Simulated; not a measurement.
Reactions of CH4Cl2Ge (`[CH3][GeH]([Cl])[Cl]`).

Gas-phase electronic energies from the program, PBE0-D4/def2-TZVP geometries. CCSD(T)/CBS adds triple-zeta CCSD(T) − MP2 to the extrapolated MP2 energy (def2 sets, frozen cores). This one scheme is used for every species, atoms too. DFT in def2-TZVPP. B3LYP here is the variant with VWN-RPA as its local correlation; programs differ in this. No spin–orbit coupling; open shells (•) take unrestricted orbitals. Spin–orbit coupling would lower the free atoms: a little for C, Cl; clearly for Ge. Bonds to Br, Ge, Se are less sure, by a few kJ/mol each and by 10 to 20 or more in all where they break to atoms, as the def2 sets lack core-valence functions. Scalar relativity is left out up to krypton. One conformer a species, not always the lowest.

```tsv
reaction	CCSD(T)/CBS(def2) (eV)
`[CH3][GeH]([Cl])[Cl]` → `[CH3]`• + `[Cl][GeH][Cl]`•	3.80
`[CH3][GeH]([Cl])[Cl]` + HBr → `[Cl][GeH]([Cl])[Br]` + CH₄	-0.78
`[CH3][GeH]([Cl])[Cl]` + H₂Se → `[CH3][GeH]([Cl])[SeH]` + HCl	0.14
`[CH3][GeH]([Cl])[Cl]` + H₂Se → `[Cl][GeH]([Cl])[SeH]` + CH₄	?
`[CH3][GeH]([Cl])[Cl]` → `[Cl][Ge][Cl]` + CH₄	0.45
`[CH3][GeH]([Cl])[Cl]` → Cl₂ + `[CH3][GeH]`	5.14
`[CH3][GeH]([Cl])[Cl]` → C• + 2 Cl• + Ge• + 4 H•	27.08
`[CH3][GeH]([Cl])[Cl]` + NH₃ → `[CH3][GeH]([NH2])[Cl]` + HCl	?
`[CH3][GeH]([Cl])[Cl]` + `[SiH3]C1=CCO1` → `[CH3][GeH]([SiH3])[Cl]` + `ClC1=CCO1`	?
`[CH3][GeH]([Cl])[Cl]` + H₂ → `[Cl][GeH2][Cl]` + CH₄	-0.18
```

Task: Fill in the missing values. (Best estimate.)

Result: The calculation gave: `[CH3][GeH]([Cl])[Cl]` + H₂Se → `[Cl][GeH]([Cl])[SeH]` + CH₄: -0.62 eV; `[CH3][GeH]([Cl])[Cl]` + NH₃ → `[CH3][GeH]([NH2])[Cl]` + HCl: +0.62 eV; `[CH3][GeH]([Cl])[Cl]` + `[SiH3]C1=CCO1` → `[CH3][GeH]([SiH3])[Cl]` + `ClC1=CCO1`: +1.21 eV.

Largest T1 diagnostic: 0.014, for `[SiH3]C1=CCO1`.

Wall times of runs on species here (2 to 11 atoms): PBE0-D4/def2-TZVPP single point (20 runs), 0.05 to 19 s each; PBE0-D4/def2-TZVP vibrational analysis (19 runs), 0.15 s to 7.9 min each. They ran on 2 to 4 threads of various AMD EPYC, Arm Neoverse and Intel Xeon processors (where recorded). Some hosts were shared, so the times are rough. The program was a development build.
